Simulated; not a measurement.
**Abstraction of Cl: SiCl4 + Si2H3Cl2 → SiCl3 + Si2H3Cl3**

Species: SiCl4 (silicon tetrachloride) `Cl[Si](Cl)(Cl)Cl`, singlet; Si2H3Cl2 `Cl[SiH][SiH2]Cl`, doublet; SiCl3 `Cl[Si](Cl)Cl`, doublet; Si2H3Cl3 `Cl[SiH2][SiH](Cl)Cl`, singlet. A radical takes Cl: the energy is the difference in strength between two Si–Cl bonds in different surroundings.

Shapes, held fixed at every level: PBE0-D4/def2-TZVP. Flexible molecules stand in one conformer, not always the lowest. Programs: an electronic-structure code. The zero-point and thermal change to 298 K, harmonic and unscaled (PBE0-D4/def2-TZVP), is +1.5 kJ/mol.

```
                level                   kind  ΔH(298 K) (kJ/mol)  less CCSD(T)/CBS estimate core time (sum over the molecules)
          HF/def2-SVP           Hartree–Fock                +9.8                       -0.1                                  –
    PBE-D4/def2-TZVPP                    GGA                +4.2                       -5.7                               22 s
  B3LYP-D4/def2-TZVPP          global hybrid                +4.4                       -5.5                               47 s
   PBE0-D4/def2-TZVPP          global hybrid                +7.8                       -2.1                               35 s
r2SCAN0-D4/def2-TZVPP          global hybrid                +7.8                       -2.1                               56 s
    B2PLYP/def2-TZVPP          double hybrid                +5.2                       -4.7                               47 s
      CCSD/def2-TZVPP  coupled cluster or CI               +10.3                       +0.4                                  –
 CCSD(T)/CBS estimate  coupled cluster or CI                +9.9                        0.0                             11 min
```

The highest level, CCSD(T)/CBS estimate, gives ΔH(298 K) = +9.9 kJ/mol; the levels span +4.2 to +10.3. The column of differences is taken from that level and isn't an error. No measured value is set beside it here. Open shells run unrestricted unless RO is named. The CBS estimate extrapolates MP2 from def2-TZVPP and def2-QZVPP and adds CCSD(T) − MP2 in the triple-zeta set, cores frozen. Core time is wall time times threads, on shared x86 and Arm servers, and rough.

Timing: 32 of the runs behind this (inputs of 4 to 8 atoms) took 1.6 to 97 s of wall time each (median 3.8 s), on 2 to 4 threads of Intel Xeon Platinum 8581C (where recorded). Of these: PBE-D4/def2-TZVPP single point (4 runs), 1.6 to 2.6 s each; CCSD(T)/def2-SVP single point (4 runs), 1.7 to 2.7 s each; PBE0-D4/def2-TZVPP single point (4 runs), 2.5 to 4.1 s each; r2SCAN0-D4/def2-TZVPP single point (4 runs), 3.6 to 7 s each; CCSD(T)/def2-TZVPP single point (4 runs), 32 to 65 s each; PBE0-D4/def2-TZVP vibrational analysis (4 runs), 53 to 97 s each. Each time covers all that its run computed. Some hosts were shared with other jobs. The program was a development build.
